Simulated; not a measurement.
```yaml
crystal:
  periodic: [false, false, false]
  atoms:
    - {symbol: Pd, position_ang: [1.164188, 1.206745, 0.044019]}
    - {symbol: Br, position_ang: [3.609162, 1.138422, 0.055553]}
    - {symbol: Br, position_ang: [1.018270, 3.646858, 0.119554]}
    - {symbol: C, position_ang: [-0.761292, 1.340339, 0.033561]}
    - {symbol: N, position_ang: [-1.915159, 1.488052, 0.026217]}
    - {symbol: C, position_ang: [-3.276442, 1.838502, 0.021886]}
    - {symbol: H, position_ang: [-3.369669, 2.934143, 0.022465]}
    - {symbol: H, position_ang: [-3.771988, 1.432569, 0.915078]}
    - {symbol: H, position_ang: [-3.766456, 1.433590, -0.874804]}
    - {symbol: C, position_ang: [1.361839, -0.712492, -0.010876]}
    - {symbol: N, position_ang: [1.549506, -1.860245, -0.040157]}
    - {symbol: C, position_ang: [1.956974, -3.205317, -0.071984]}
    - {symbol: H, position_ang: [3.055451, -3.251400, -0.091996]}
    - {symbol: H, position_ang: [1.556942, -3.698864, -0.968880]}
    - {symbol: H, position_ang: [1.588654, -3.730883, 0.820365]}
basis:
  gaussian: {orbitals: def2-SVPD, final_grid: {core_spheres: 8, valence_spheres: 7, degree: 23}}
hamiltonian: {xc: {name: LC-wPBE}}
scf: {omitted_lower_state_checks: [starts]}
```

```sh
$ dft run in.yaml --threads 4 --pin off --events-out ev --progress --plain --max-ram 8704MiB
```

Output, abridged:

```
Functional definition: LC-wPBE
2578 factors; their error is unknown
979 factors; integrals over basis functions are off by at most 3.4e-5 eV
mean field evaluation 1: about -150750.5587 eV, gradient 3.8e1 eV
mean field evaluation 2: about -150749.9104 eV, gradient 4.9e1 eV
mean field evaluation 4: about -150754.0943 eV, gradient 5.9e0 eV
mean field evaluation 8: about -150754.1623 eV, gradient 1.1e-1 eV
mean field evaluation 16: about -150754.0502 eV, gradient 5.6e-4 eV
mean field -150754.05016406 eV, -5540.1091587638 hartree, gradient 6.0e-5 eV, S^2 0.000000; 0 other end points of the search recorded, 0 dependent functions left out
reference -150754.05016407 eV, -5540.1091587642 hartree; 66, 66 occupied and 218, 218 virtual orbitals, 2578 factors
Total energy: -150754.05016407 eV, -5540.1091587642 hartree
Checks for a lower state left out: starts
```

Run time 3.7 s (4 threads of AMD EPYC 9R45 on a shared host), peak host memory 1.1 GiB.

In the def2 sets Pd takes a core potential; there is no spin–orbit coupling. LC-ωPBE has ω = 0.4 bohr⁻¹.
